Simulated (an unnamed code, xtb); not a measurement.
One start, two levels: C2H6F2Si (intended: SMILES C[SiH2]C(F)F), torsions set: C1-Si2-C3-F4 = -60 deg, H6-C1-Si2-C3 = -60 deg.

```xyz
11

C      0.2276    -0.9077     1.2442
Si     0.1536    -0.4919    -0.5744
C     -0.3480     1.2935    -0.7927
F     -1.5919     1.4964    -0.2266
F      0.5781     2.1123    -0.1758
H      0.9715    -0.2535     1.7433
H      0.5261    -1.9689     1.3682
H     -0.7708    -0.7486     1.7010
H     -0.8320    -1.3607    -1.2342
H      1.4770    -0.7052    -1.1782
H     -0.3910     1.5342    -1.8748
```
Charge 0, spin multiplicity 1.

With GFN2-xTB (xtb) the first stationary point (minimum) lies 4.62 kcal/mol below the start; the intended bonds are there; point group Cs.

Question: What does PBE0/def2-TZVP, restricted as run in the unnamed code give from the same start?

Answer: The same connectivity: the first stationary point (minimum) lies 2.85 kcal/mol below the start; the intended bonds are there; point group Cs.
Distances (Å): C1–Si2 1.862, C1–H6 1.092, C1–H7 1.092, C1–H8 1.092, Si2–C3 1.922, Si2–H9 1.487, Si2–H10 1.487, C3–F4 1.369, C3–F5 1.369, C3–H11 1.097; angles (°): Si2–C1–H6 110.5, Si2–C1–H7 110.8, Si2–C1–H8 110.5, H6–C1–H7 108.3, H6–C1–H8 108.3, H7–C1–H8 108.3, C1–Si2–C3 109.4, C1–Si2–H9 112.4, C1–Si2–H10 112.4, C3–Si2–H9 106.7, C3–Si2–H10 106.7, H9–Si2–H10 109.0, Si2–C3–F4 110.1, Si2–C3–F5 110.1 (the first ones only).  Bonds are judged by distance (1.2 times the sum of covalent radii, 1.32 for bridging hydrogen, 1.5 where pieces are held stiffly; atoms across a flat four-ring of two O, N, S or halogen bridges, and doubly bridged s-block atoms, are not joined).
